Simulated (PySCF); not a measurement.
Cl3OSi, charge -1, singlet, at a GFN2-xTB geometry (a state made from the parent by changing its charge) (in this run its highest filled SCF level lies above zero, so its values depend strongly on the basis, on diffuse functions most of all). Base run: PySCF with M062X/STO-3G.

Input for PySCF:
```python
from pyscf import gto, scf, dft

mol = gto.M(
    atom='''
O     0.044985   -0.009878    1.976274
Si    0.010417   -0.002288    0.457660
Cl    1.761682   -0.615550   -0.479049
Cl   -0.360704    1.845729   -0.418436
Cl   -1.430726   -1.223646   -0.409422
''',
    basis='sto-3g',
    charge=-1,
    spin=0,
    verbose=5,
)

mf = dft.RKS(mol)
mf.xc = 'm062x'
mf.kernel()
mf.analyze()
```

Each row names what was changed in the base input (with any setting that the change needs).

```json
[
 {"change": "base", "ΔE vs base (mEh)": "0.000", "grid points": "89904", "electrons on the grid": "74.00000"},
 {"change": "grids.prune = dft.gen_grid.treutler_prune", "ΔE vs base (mEh)": "-0.004", "grid points": "86128", "electrons on the grid": "74.00000"},
 {"change": "grids.prune = off", "ΔE vs base (mEh)": "-0.002", "grid points": "161536", "electrons on the grid": "74.00000"},
 {"change": "grids.atom_grid = (50, 194)", "ΔE vs base (mEh)": "-5.998", "grid points": "31784", "electrons on the grid": "73.99995"},
 {"change": "grids.atom_grid = (30, 110)", "ΔE vs base (mEh)": "127.9", "grid points": "12184", "electrons on the grid": "73.99955"},
 {"change": "grids.level = 1", "ΔE vs base (mEh)": "-6.428", "grid points": "30544", "electrons on the grid": "73.99995"},
 {"change": "grids.atom_grid = (150, 974)", "ΔE vs base (mEh)": "0.025", "grid points": "373984", "electrons on the grid": "74.00000"},
 {"change": "grids.level = 0", "ΔE vs base (mEh)": "-201.8", "grid points": "7584", "electrons on the grid": "74.01832"},
 {"change": "grids.radi_method = mura_knowles", "ΔE vs base (mEh)": "0.032", "grid points": "83560", "electrons on the grid": "74.00000"},
 {"change": "grids.radi_method = delley", "ΔE vs base (mEh)": "0.042", "grid points": "92544", "electrons on the grid": "74.00000"},
 {"change": "grids.radi_method = gauss_chebyshev", "ΔE vs base (mEh)": "-0.268", "grid points": "87880", "electrons on the grid": "74.00000"}
]
```
